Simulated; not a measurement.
Values are calculated unless marked as measured or tabulated.
Mt I, configuration [Rn] 5f14 6d6 7s2 7d1 (a chosen configuration; the ground configuration is not known). Code: a radial shooting solver on a logarithmic mesh with Libxc functionals. Model: Dirac Kohn-Sham, PBEsol, spin-unpolarised, spherical densities, point nucleus; open shells are shared between the two j in proportion to 2j + 1.

Spin-orbit splittings of the eigenvalues, e(l+1/2) - e(l-1/2), with zeta = 2 splitting/(2l+1) and mean radii in bohr:

shell,occ.,splitting (eV),zeta (eV),<r> j=l-1/2,<r> j=l+1/2
2p,6,9332,6222,0.03315,0.04606
3p,6,2243,1496,0.1038,0.1268
3d,10,394.5,157.8,0.1082,0.1145
4p,6,632.0,421.4,0.2362,0.2787
4d,10,104.4,41.78,0.2704,0.2819
4f,14,30.36,8.676,0.2616,0.2670
5p,6,176.9,117.9,0.4880,0.5732
5d,10,25.26,10.11,0.6110,0.6374
5f,14,4.915,1.404,0.7679,0.7874
6p,6,33.86,22.57,1.079,1.323
6d,6,2.431,0.9724,1.803,1.938
7p,0,2.964,1.976,3.098,4.102
7d,1,0.02624,0.01050,10.38,10.66

The run behind this needed 0.3 s of wall time on one thread (processor not recorded).
